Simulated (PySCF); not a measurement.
Here is a job for PySCF.
```python
from pyscf import gto, scf

mol = gto.Mole()
mol.atom = '''
    Si   -0.54113175   -0.03733182    0.63347048
    C    -1.78991821    0.53249582   -0.68777025
    P     1.54179935   -0.28124670   -0.17279934
    H    -0.46106134    0.95409017    1.71151628
    H    -0.93819162   -1.34305699    1.17097677
    H    -1.50313673    1.48999362   -1.11562237
    H    -2.78348241    0.64439674   -0.26455626
    H    -1.85666633   -0.18434670   -1.50253147
    H     1.16043169   -0.95043366   -1.32113345
    H     1.57047019    0.93572775   -0.82862443
'''
mol.basis = 'cc-pv(d+d)z'
mol.verbose = 4
mol.max_memory = 1800
mol.build()

mf = scf.RHF(mol)
mf = mf.density_fit(auxbasis='def2-universal-jkfit')
mf.kernel()
```

Q: What does this run give for the Mulliken (on the basis functions themselves) charges in atom order, nuclear repulsion energy, total energy?

A: 
```yaml
Mulliken (on the basis functions themselves) charges in atom order: Si1 0.52, C2 -0.30, P3 -0.07, H4 -0.12, H5 -0.12, H6 0.05, H7 0.05, H8 0.05, H9 -0.03, H10 -0.03
nuclear_repulsion_energy: 150.5262 Eh
total_energy: -671.6315 Eh
```
